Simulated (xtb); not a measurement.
Relaxation of TiCl3(OH) (start shape: seesaw, trans Cl/O). Method: GFN2-xTB as run in xtb.

```bash
xtb start.xyz --gfn 2 --chrg 0 --uhf 2 --ohess vtight --cycles 600 --iterations 500
```

```xyz
6

Ti     0.180289    -0.421279    -0.204718
Cl    -1.511628    -0.885939     0.995024
Cl     0.067903     1.145346    -1.642712
Cl    -0.477067    -1.814711    -1.671419
O      0.695742     0.671351     0.945365
H      1.044862     1.305141     1.578502
```

Output:

```
   -------------------------------------------------
          |                Calculation Setup                |
           -------------------------------------------------

          program call               : xtb start.xyz --gfn 2 --chrg 0 --uhf 2 --ohess vtight --cycles 600 --iterations 500
          coordinate file            : start.xyz


           -------------------------------------------------
          |                 G F N 2 - x T B                 |
           -------------------------------------------------

        Reference                      10.1021/acs.jctc.8b01176
      * Hamiltonian:
        H0-scaling (s, p, d)           1.850000    2.230000    2.230000
        zeta-weighting                 0.500000
      * Dispersion:
        s8                             2.700000
        a1                             0.520000
        a2                             5.000000
        s9                             5.000000
      * Repulsion:
        kExp                           1.500000    1.000000
        rExp                           1.000000
      * Coulomb:
        alpha                          2.000000
        third order                    shell-resolved
        anisotropic                    true
        a3                             3.000000
        a5                             4.000000
        cn-shift                       1.200000
        cn-exp                         4.000000
        max-rad                        5.000000


          ...................................................
          :                      SETUP                      :
          :.................................................:
          :  # basis functions                  45          :
          :  # atomic orbitals                  41          :
          :  # shells                           15          :
          :  # electrons                        32          :
          :  max. iterations                   500          :
          :  Hamiltonian                  GFN2-xTB          :
          :  restarted?                      false          :
          :  GBSA solvation                  false          :
          :  PC potential                    false          :
          :  electronic temp.          300.0000000     K    :
          :  accuracy                    1.0000000          :
          :  -> integral cutoff          0.2500000E+02      :
          :  -> integral neglect         0.1000000E-07      :
          :  -> SCF convergence          0.1000000E-05 Eh   :
          :  -> wf. convergence          0.1000000E-03 e    :
          :  Broyden damping             0.4000000          :
          :  net charge                          0          :
          :  unpaired electrons                  2          :
          ...................................................

 iter      E             dE          RMSdq      gap      omega  full diag
   1    -19.8327414 -0.198327E+02  0.701E+00    0.90       0.0  T
   2    -19.9258138 -0.930724E-01  0.547E+00    0.81       1.0  T
   3    -19.9868331 -0.610192E-01  0.311E+00    0.81       1.0  T
   4    -19.9895702 -0.273713E-02  0.203E+00    0.81       1.0  T
   5    -19.9667359  0.228343E-01  0.255E+00    0.81       1.0  T
   6    -19.9917153 -0.249795E-01  0.761E-01    0.81       1.0  T
   7    -19.9894402  0.227513E-02  0.118E+00    0.81       1.0  T
   8    -19.9925615 -0.312126E-02  0.376E-01    0.81       1.0  T
   9    -19.9928346 -0.273164E-03  0.165E-01    0.81       1.0  T
  10    -19.9928219  0.127739E-04  0.167E-01    0.80       1.0  T
  11    -19.9928649 -0.430540E-04  0.153E-01    0.80       1.0  T
  12    -19.9928676 -0.265148E-05  0.135E-01    0.80       1.0  T
  13    -19.9929050 -0.373782E-04  0.725E-02    0.80       1.0  T
  14    -19.9928993  0.567960E-05  0.855E-02    0.80       1.0  T
  15    -19.9929085 -0.922260E-05  0.367E-02    0.80       1.1  T
  16    -19.9929079  0.567376E-06  0.332E-02    0.80       1.2  T
  17    -19.9929091 -0.116377E-05  0.235E-02    0.80       1.7  T
  18    -19.9929098 -0.751457E-06  0.112E-02    0.80       3.6  T
  19    -19.9929101 -0.213639E-06  0.481E-03    0.80       8.5  T
  20    -19.9929101 -0.554670E-07  0.248E-03    0.80      16.5  T
  21    -19.9929101 -0.580334E-08  0.360E-04    0.80     113.5  T
  22    -19.9929101  0.273360E-09  0.754E-04    0.80      54.1  T

   *** convergence criteria satisfied after 22 iterations ***

         #    Occupation            Energy/Eh            Energy/eV
      -------------------------------------------------------------
         1        2.0000           -1.1046775             -30.0598
       ...           ...                  ...                  ...
        11        2.0000           -0.4559317             -12.4065
        12        2.0000           -0.4518108             -12.2944
        13        2.0000           -0.4510809             -12.2745
        14        1.9382           -0.4415203             -12.0144
[...]
     1  22 Ti       2.998     0.660   107.318    25.297
     2  17 Cl       1.218    -0.071   101.410    15.407
     3  17 Cl       0.761    -0.297   108.453    15.930
     4  17 Cl       1.218    -0.071   101.410    15.407
     5   8 O        1.533    -0.544    23.965     6.604
     6   1 H        0.807     0.325     0.651     1.267

 Mol. C6AA /au·bohr⁶  :       2081.041760
 Mol. C8AA /au·bohr⁸  :     106315.157483
 Mol. α(0) /au        :         79.910788


Wiberg/Mayer (AO) data.
largest (>0.10) Wiberg bond orders for each atom

 ---------------------------------------------------------------------------
     #   Z sym  total        # sym  WBO       # sym  WBO       # sym  WBO
 ---------------------------------------------------------------------------
     1  22 Ti   3.723 --     5 O    1.210     3 Cl   1.061     4 Cl   0.705
                             2 Cl   0.705
     2  17 Cl   1.268 --     1 Ti   0.705     4 Cl   0.464
     3  17 Cl   1.236 --     1 Ti   1.061
     4  17 Cl   1.268 --     1 Ti   0.705     2 Cl   0.464
     5   8 O    2.179 --     1 Ti   1.210     6 H    0.849
     6   1 H    0.895 --     5 O    0.849
 ---------------------------------------------------------------------------

Topologies differ in total number of bonds
Writing topology from bond orders to xtbtopo.mol

molecular dipole:
                 x           y           z       tot (Debye)
 q only:        0.447      -0.150       0.857
   full:        0.808       0.438       0.960       3.379
molecular quadrupole (traceless):
                xx          xy          yy          xz          yz          zz
 q only:        2.458       1.422      -0.897       0.310       4.359      -1.561
  q+dip:        2.687       0.523      -2.944       1.547       4.526       0.257
   full:        3.107       0.043      -3.365       1.156       4.839       0.258

           -------------------------------------------------
          |                Geometry Summary                 |
           -------------------------------------------------

      molecular mass/u    :      171.2329034
   center of mass at/Å    :       -0.4206116      -0.2633155      -0.4704488
  moments of inertia/u·Å² :        0.2622353E+03   0.3868175E+03   0.3986595E+03
rotational constants/cm⁻¹ :        0.6428437E-01   0.4358032E-01   0.4228579E-01

 * 3 selected distances

     #   Z          #   Z                                           value/Å
     1  22 Ti       3  17 Cl                                      2.1259202 (max)
     1  22 Ti       5   8 O                                       1.6757060
     5   8 O        6   1 H                                       0.9569786 (min)

 * 3 distinct bonds (by element types)

   Z      Z             #   av. dist./Å        max./Å        min./Å
   1 H    8 O           1     0.9569786     0.9569786     0.9569786
   8 O   22 Ti          1     1.6757060     1.6757060     1.6757060
  17 Cl  22 Ti          1     2.1259202     2.1259202     2.1259202

           -------------------------------------------------
          |               Frequency Printout                |
           -------------------------------------------------
Molecule has the following symmetry elements: (sigma)
It seems to be the Cs point group
 projected vibrational frequencies (cm⁻¹)
eigval :       -0.00    -0.00    -0.00     0.00     0.00     0.00
eigval :       35.87    93.60   110.48   111.17   183.48   260.22
eigval :      311.14   377.55   397.64   416.58   720.16  3651.31
 reduced masses (amu)
   1: 31.05   2: 36.53   3: 37.11   4: 35.82   5: 36.35   6: 29.71   7: 27.86   8: 20.97
   9: 33.90  10: 36.28  11: 37.01  12: 39.88  13: 36.18  14:  4.29  15: 40.27  16:  3.55
  17: 25.03  18:  1.91
 IR intensities (km·mol⁻¹)
   1:  0.88   2:  0.15   3:  0.06   4:  0.29   5:  0.16   6:  1.38   7:  0.07   8:  1.28
   9:  5.43  10:  4.68  11:  3.15  12:  4.70  13:  9.61  14:142.97  15: 23.82  16:120.92
  17: 76.57  18: 50.38
 Raman intensities (Ä⁴*amu⁻¹)
   1:  0.00   2:  0.00   3:  0.00   4:  0.00   5:  0.00   6:  0.00   7:  0.00   8:  0.00
   9:  0.00  10:  0.00  11:  0.00  12:  0.00  13:  0.00  14:  0.00  15:  0.00  16:  0.00
  17:  0.00  18:  0.00
 output can be read by thermo (or use thermo option).
 writing <g98.out> molden fake output.
 recommended (thermochemical) frequency scaling factor: 1.0
           -------------------------------------------------
          |             Thermodynamic Functions             |
           -------------------------------------------------

cs  symmetry found (for desy threshold:  0.10E+00) used in thermo

          ...................................................
          :                      SETUP                      :
          :.................................................:
          :  # frequencies                          12      :
          :  # imaginary freq.                       0      :
          :  linear?                             false      :
          :  only rotor calc.                    false      :
          :  symmetry                               cs      :
          :  rotational number                       1      :
          :  scaling factor                  1.0000000      :
          :  rotor cutoff                   50.0000000 cm⁻¹ :
          :  imag. cutoff                  -20.0000000 cm⁻¹ :
          :.................................................:

    mode    ω/cm⁻¹     T·S(HO)/kcal·mol⁻¹    T·S(FR)/kcal·mol⁻¹   T·S(vib)
   ------------------------------------------------------------------------
       1     35.87    -1.63240 ( 20.94%)    -1.15455 ( 79.06%)    -1.25461
       2     93.60    -1.06838 ( 92.47%)    -0.87065 (  7.53%)    -1.05349
       3    110.48    -0.97209 ( 95.97%)    -0.82155 (  4.03%)    -0.96603
       4    111.17    -0.96848 ( 96.07%)    -0.81970 (  3.93%)    -0.96263
       5    183.48    -0.68356 ( 99.45%)    -0.67133 (  0.55%)    -0.68350
       6    260.22    -0.49503 ( 99.86%)    -0.56785 (  0.14%)    -0.49512
   ------------------------------------------------------------------------

   temp. (K)  partition function   enthalpy   heat capacity  entropy
                                   cal/mol     cal/K/mol   cal/K/mol   J/K/mol
 298.15  VIB   515.                 3481.296     17.360     22.728
         ROT  0.486E+06              888.752      2.981     29.001
         INT  0.250E+09             4370.049     20.341     51.729
         TR   0.217E+28             1481.254      4.968     41.302
         TOT                        5851.3026    25.3094    93.0315   389.2439

       T/K    H(0)-H(T)+PV         H(T)/Eh          T*S/Eh         G(T)/Eh
   ------------------------------------------------------------------------
    298.15    0.932464E-02    0.245182E-01    0.442023E-01   -0.196841E-01
   ------------------------------------------------------------------------

         :::::::::::::::::::::::::::::::::::::::::::::::::::::
         ::                  THERMODYNAMIC                  ::
         :::::::::::::::::::::::::::::::::::::::::::::::::::::
         :: total free energy         -19.966787301402 Eh   ::
         ::.................................................::
         :: total energy              -19.947103219634 Eh   ::
         :: zero point energy           0.015193549271 Eh   ::
         :: G(RRHO) w/o ZPVE           -0.034877631040 Eh   ::
         :: G(RRHO) contrib.           -0.019684081768 Eh   ::
         :::::::::::::::::::::::::::::::::::::::::::::::::::::

optimized geometry written to: xtbopt.xyz


           -------------------------------------------------
          | TOTAL ENERGY              -19.947103219634 Eh   |
          | TOTAL ENTHALPY            -19.922585026159 Eh   |
          | TOTAL FREE ENERGY         -19.966787301402 Eh   |
          | GRADIENT NORM               0.000096626156 Eh/α |
          | HOMO-LUMO GAP               0.489131630108 eV   |
           -------------------------------------------------
```

Outcome: the intended bonds are there, in a shape that is four-coordinate with largest angles of 126° and 117°, with a short Cl···Cl contact of 2.66 Å; minimum. The multiplicity was held at 3, and other spin states were not run. TiCl3(OH) is a d⁰ Ti(IV) compound with a closed-shell singlet ground state, so this shape and its Cl···Cl contact belong to an excited triplet. This xTB method has no spin polarisation; the multiplicity only sets the occupations. Bonds are judged by distance (1.2 times the sum of covalent radii, 1.32 for bridging hydrogen, 1.5 where pieces are held stiffly; atoms across a flat four-ring of two O, N, S or halogen bridges, and doubly bridged s-block atoms, are not joined).
